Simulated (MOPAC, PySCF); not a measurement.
C$_{4}$H$_{6}$O, SMILES `C(C)(=O)C=C` (C–C–C–O torsion 1°), neutral singlet in the gas phase. 

Cartesian coordinates (Å):
```xyz
11

C      2.0333     0.0502    -0.1159
C      0.7886    -0.4036    -0.1040
C     -0.3661     0.5258     0.1031
C     -1.7345    -0.1047     0.0814
O     -0.2062     1.7086     0.2757
H      2.2195     1.1081     0.0276
H      2.8807    -0.6056    -0.2655
H      0.5670    -1.4557    -0.2447
H     -2.4978     0.6521     0.2379
H     -1.8933    -0.6061    -0.8758
H     -1.7994    -0.8698     0.8582
```
Charge 0, spin multiplicity 1.

All levels are single points at this geometry (M06-2X/def2-TZVP); Pople sets use spherical d functions. Orbital energies aren't observables, and empty levels follow the basis.

M06-2X/def2-TZVP in PySCF gives HOMO (eV) = -8.96.

Task: Estimate the HOMO (eV) from each of these levels: PBE-D3(BJ)/def2-TZVP in PySCF; B3LYP/3-21G in PySCF; B3LYP/6-311+G** in PySCF; BP86/6-31G* in PySCF; PBE/6-31G* in PySCF; SVWN5/6-31G* in PySCF; HF/STO-3G in PySCF; PM3 in MOPAC.

Result: 
```csv
level,HOMO (eV)
PBE-D3(BJ)/def2-TZVP in PySCF,-5.71
B3LYP/3-21G in PySCF,-6.58
B3LYP/6-311+G** in PySCF,-7.13
BP86/6-31G* in PySCF,-5.44
PBE/6-31G* in PySCF,-5.31
SVWN5/6-31G* in PySCF,-5.45
HF/STO-3G in PySCF,-8.68
PM3 in MOPAC,-10.73
```
